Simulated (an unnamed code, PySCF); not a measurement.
Gas-phase reaction R1 → P1 + 0.5 P2, each structure at its B3LYP-D3(BJ)/def2-TZVP stationary point, reached from a drawn start (curvature not checked).
R1: C3H9Ga (SMILES [CH3][Ga]([CH3])[CH3]), charge 0, multiplicity 1.
P1, C2H6Ga (SMILES [CH3][Ga][CH3]) (charge 0, multiplicity 2):
| atom | x (Å) | y (Å) | z (Å) |
|---|---|---|---|
| Ga | -0.1530 | 1.0721 | -0.0061 |
| C | 1.6921 | 0.2707 | 0.1783 |
| C | -1.6999 | -0.2154 | -0.1787 |
| H | 2.4784 | 1.0182 | 0.2571 |
| H | 1.8816 | -0.3627 | -0.6928 |
| H | 1.7050 | -0.3616 | 1.0704 |
| H | -1.5322 | -0.8385 | -1.0616 |
| H | -1.7083 | -0.8643 | 0.7014 |
| H | -2.6635 | 0.2815 | -0.2681 |
P2: C2H6 (SMILES CC), charge 0, multiplicity 1.

P less R. No zero-point or thermal terms; singlets are restricted closed shells; open shells are unrestricted; no spin–orbit coupling.

Cores are frozen in the correlated methods. In cc and def2 sets filled d and f shells under p-block atoms count as core. CBS: X⁻³ extrapolation of the correlation energy, Hartree–Fock from the larger set.

Codes used: unnamed code (Gaussian basis) for Hartree–Fock, density functionals and correlated methods; PySCF for the D3/D4 terms. Each number belongs to the level named beside it.

Task: Give the reaction energy at the level wB97X-V/def2-TZVPPD.

Result: 32.1 kcal/mol

Task: Predict the reaction energy from PBE-D4/def2-TZVPPD.

Result: 28.7 kcal/mol

Task: Estimate the reaction energy that MP2/CBS(aug-cc-pVTZ, aug-cc-pVQZ) + ΔCCSD(T)/aug-cc-pVTZ returns for this input.

Result: 30.1 kcal/mol

The unnamed code is a first-principles code.
